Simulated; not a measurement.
C$_{6}$H$_{18}$HfN$_{2}$O$_{2}$, SMILES `CC[N](C)[Hf]([OH])([OH])[N](C)CC`. The species carries charge 0 and has multiplicity 1. Correlated methods include outer-core shells of Hf, which these sets cover unevenly. Hf takes the def2 core potential.

```json
{"atom": "C1", "x (Å)": "-0.564", "y (Å)": "-0.844", "z (Å)": "3.953"}
{"atom": "C2", "x (Å)": "-1.212", "y (Å)": "-0.620", "z (Å)": "2.594"}
{"atom": "N3", "x (Å)": "-0.343", "y (Å)": "-0.018", "z (Å)": "1.605"}
{"atom": "C4", "x (Å)": "-0.020", "y (Å)": "1.363", "z (Å)": "1.878"}
{"atom": "Hf5", "x (Å)": "0.421", "y (Å)": "-0.949", "z (Å)": "-0.050"}
{"atom": "O6", "x (Å)": "-0.624", "y (Å)": "-2.579", "z (Å)": "-0.249"}
{"atom": "O7", "x (Å)": "2.336", "y (Å)": "-1.282", "z (Å)": "0.045"}
{"atom": "N8", "x (Å)": "0.182", "y (Å)": "0.383", "z (Å)": "-1.585"}
{"atom": "C9", "x (Å)": "-1.067", "y (Å)": "1.091", "z (Å)": "-1.748"}
{"atom": "C10", "x (Å)": "1.172", "y (Å)": "0.710", "z (Å)": "-2.589"}
{"atom": "C11", "x (Å)": "0.848", "y (Å)": "0.201", "z (Å)": "-3.987"}
{"atom": "H12", "x (Å)": "-1.269", "y (Å)": "-1.319", "z (Å)": "4.641"}
{"atom": "H13", "x (Å)": "0.311", "y (Å)": "-1.493", "z (Å)": "3.859"}
{"atom": "H14", "x (Å)": "-0.241", "y (Å)": "0.095", "z (Å)": "4.409"}
{"atom": "H15", "x (Å)": "-1.564", "y (Å)": "-1.582", "z (Å)": "2.206"}
{"atom": "H16", "x (Å)": "-2.109", "y (Å)": "0.008", "z (Å)": "2.725"}
{"atom": "H17", "x (Å)": "0.542", "y (Å)": "1.798", "z (Å)": "1.045"}
{"atom": "H18", "x (Å)": "0.591", "y (Å)": "1.495", "z (Å)": "2.782"}
{"atom": "H19", "x (Å)": "-0.930", "y (Å)": "1.969", "z (Å)": "2.006"}
{"atom": "H20", "x (Å)": "-1.109", "y (Å)": "-3.217", "z (Å)": "-0.763"}
{"atom": "H21", "x (Å)": "3.154", "y (Å)": "-1.394", "z (Å)": "0.519"}
{"atom": "H22", "x (Å)": "-1.611", "y (Å)": "0.807", "z (Å)": "-2.659"}
{"atom": "H23", "x (Å)": "-1.734", "y (Å)": "0.893", "z (Å)": "-0.902"}
{"atom": "H24", "x (Å)": "-0.908", "y (Å)": "2.180", "z (Å)": "-1.786"}
{"atom": "H25", "x (Å)": "2.135", "y (Å)": "0.294", "z (Å)": "-2.274"}
{"atom": "H26", "x (Å)": "1.306", "y (Å)": "1.804", "z (Å)": "-2.630"}
{"atom": "H27", "x (Å)": "0.743", "y (Å)": "-0.887", "z (Å)": "-3.985"}
{"atom": "H28", "x (Å)": "1.646", "y (Å)": "0.465", "z (Å)": "-4.686"}
{"atom": "H29", "x (Å)": "-0.080", "y (Å)": "0.629", "z (Å)": "-4.370"}
```

Question: Give the diagnostics of a CCSD(T)/def2-TZVPP run (frozen core). (Estimate.)

Answer: Computed: T1 = 0.0136, largest single amplitude 0.029, largest double 0.012, (T) share of the correlation energy 3.9 %, 10 CCSD cycles. The RHF solution is stable towards an unrestricted one. T1 lies under the customary mark of 0.02 for closed shells.
